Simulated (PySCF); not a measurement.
H4BCl2N, singlet, geometry from GFN2-xTB. Base run: CAMB3LYP/6-31G, TDDFT in PySCF.

Here is a job for PySCF.
```python
from pyscf import gto, scf, dft, tdscf

mol = gto.M(
    atom='''
B     0.54415055    0.22037604   -0.15024044
H     1.53880737    0.84921353   -0.23333101
Cl    0.36035092   -0.62582932    1.45864220
Cl   -0.94336372    1.15815361   -0.64644977
N     0.57009504   -1.02169358   -1.21891357
H    -0.31009778   -1.52499588   -1.10032608
H     1.34415270   -1.65259111   -1.01596910
H     0.62693727   -0.67116462   -2.17404802
''',
    basis='6-31g',
    verbose=3,
)

mf = dft.RKS(mol)
mf.xc = 'camb3lyp'
mf.kernel()
td = mf.TDDFT()
td.nstates = 5
td.kernel()
td.analyze()
```

The base run was repeated with changes; each row names its change, and settings that it needs were set with it.

```
change                           first excitation (eV)  oscillator strength of the first  second (eV)  core-seconds (rough)
-------------------------------  ---------------------  --------------------------------  -----------  --------------------
base                                              7.89                             0.032         7.94                    30
functional = b3lyp                                   …                             0.000            …                    20
nstates = 15                                      7.89                             0.032         7.94                    40
functional = lc_wpbe                                 …                                 …            …                    50
basis = def2-SVP                                  7.37                             0.032         7.40                    80
guess vectors = 13 for 5 states                   7.89                             0.032         7.94                    40
response = Tamm-Dancoff                           7.90                             0.035         7.95                    20
functional = blyp                                 5.93                             0.000         6.01                     7
functional = hf                                  10.27                             0.050        10.46                     4
functional = bhandhlyp                               …                                 …            …                    20
functional = pbe                                  6.18                             0.000         6.22                     7
```

Problem. Fill in the missing entries.

Solution. 
- functional = b3lyp, first excitation (eV): 6.96
- functional = b3lyp, second (eV): 6.99
- functional = lc_wpbe, first excitation (eV): 9.02
- functional = lc_wpbe, oscillator strength of the first: 0.041
- functional = lc_wpbe, second (eV): 9.21
- functional = bhandhlyp, first excitation (eV): 8.30
- functional = bhandhlyp, oscillator strength of the first: 0.033
- functional = bhandhlyp, second (eV): 8.34

An iterative solver can miss low states, so a row lists the states that it found.
